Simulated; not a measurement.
Computed with an electronic-structure code on PBE0-D4/def2-TZVP structures; ΔE is electronic, products minus reactants. CCSD(T)/CBS is the MP2 limit (def2-TZVPP, def2-QZVPP) plus CCSD(T) − MP2 in def2-TZVPP, frozen cores. Functionals use def2-TZVPP. For As outer-core shells are correlated without core-valence functions, which leaves a few kJ/mol of doubt a bond. Scalar relativity is left out up to krypton. One conformer a species, not always the lowest.

Reaction (isomerisation): `[SiH3]CC[AsH2]` → `C[AsH]C[SiH3]`

| level | ΔE (kJ/mol) |
| --- | --- |
| PBE0-D4 | -25.4 |
| B2PLYP | -27.9 |
| HF/def2-TZVPP | -26.4 |
| CCSD/def2-TZVPP | -27.9 |

What does CCSD(T)/CBS give? (Estimate.)

The program gave: -27.5 kJ/mol. The listed levels differ from it by 2.1, -0.4, 1.1, -0.4 kJ/mol.

Largest T1 diagnostic among the species: 0.011.

CCSD(T)/CBS has its own doubt, a few kJ/mol and more with outer-core shells, so smaller differences from it don't rank the levels.

Wall times of runs on species here (13 atoms): PBE0-D4/def2-TZVPP single point (2 runs), 4.2 to 6 s each; CCSD(T)/def2-TZVPP single point (2 runs), 4.1 to 5.3 min each. They ran on 4 threads of Arm Neoverse V1 or virtual AMD Turin. The hosts were shared, and the program was a development build.
